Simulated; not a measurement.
# What each rung costs, and what it gives

Saddle point of C₂H₄BrCl, closed shell (C₂H₄BrCl (CC(Cl)Br) → C₂H₃Cl (C=CCl) + HBr; bonds formed: Br1–H8; bonds broken: Br1–C2, C5–H8), PBE0-D4/def2-TZVP structure:

| atom | x (Å) | y (Å) | z (Å) |
| --- | --- | --- | --- |
| Br1 | -2.3861 | -0.5410 | 0.4232 |
| C2 | 0.4637 | -0.6507 | -0.1030 |
| H3 | 0.1098 | -1.3049 | -0.8900 |
| Cl4 | 1.1677 | -1.4259 | 1.1879 |
| C5 | 0.3247 | 0.7455 | -0.1645 |
| H6 | 0.8854 | 1.3283 | 0.5588 |
| H7 | 0.2732 | 1.1495 | -1.1740 |
| H8 | -0.8384 | 0.6993 | 0.1616 |

Barriers are electronic and count from the start structure reached by relaxing down the imaginary mode.

Program: an electronic-structure code. Basis: as named in each row. Cores are frozen in the correlated methods. Filled d shells of the heavier atoms are correlated. The def2 sets are not built for correlating such inner shells, so the correlated values are less sure here. B3LYP uses VWN-RPA correlation. Extrapolation: Hartree–Fock as exp(−7.88 √X), correlation as X^−2.97.

Times are rough, for one single point on 4 threads of a shared host (Oxide Virtual Turin-like).

The estimate by CCSD(T) at an estimated basis limit (MP2 extrapolated from triple and quadruple zeta, plus CCSD(T) − MP2 in triple zeta) is 239.9 kJ/mol.

```tsv
method	basis	time (s)	barrier (kJ/mol)	method less estimate
HF	STO-3G	under 1	562.5	322.6
PBE-D4	STO-3G	under 1	366.3	126.4
SPW92	def2-SVP	under 1	192.0	-47.9
B3LYP-D4	6-31G	1	216.1	-23.8
PBE-D4	def2-SVP	1	189.6	-50.3
PBE0-D4	def2-SVP	1	221.4	-18.5
SPW92	def2-TZVPP	1	187.0	-52.8
PBE-D4	def2-TZVPP	2	185.5	-54.4
PBE0-D4	def2-TZVPP	2	216.2	-23.6
BLYP-D4	def2-TZVPP	2	176.0	-63.9
B3LYP-D4	def2-TZVPP	2	201.7	-38.2
BHLYP-D4	def2-TZVPP	2	231.8	-8.1
CAM-B3LYP-D4	def2-TZVPP	3	224.1	-15.7
r2SCAN-D4	def2-TZVPP	3	196.4	-43.5
r2SCAN0-D4	def2-TZVPP	3	220.2	-19.7
wB97M-V	def2-SVP	4	240.3	0.4
B2PLYP	def2-TZVPP	5	218.5	-21.4
PBE-QIDH	def2-TZVPP	5	242.9	3.0
CCSD(T)	def2-SVP	5	246.0	6.1
RPA on PBE	def2-TZVPP	6	229.1	-10.7
B97M-V	def2-TZVPP	6	204.7	-35.2
wB97X-V	def2-TZVPP	6	242.2	2.3
wB97M-V	def2-TZVPP	6	232.5	-7.4
MP2	def2-QZVPP	15	255.9	16.0
CCSD(T)	def2-TZVPP	73	242.0	2.1
```

All methods are single points on the PBE0-D4 structures.

The T1 diagnostic stays at or below 0.028. The T1 diagnostic is large here, which may signal multireference character or strong orbital relaxation, so CCSD(T) is less sure.
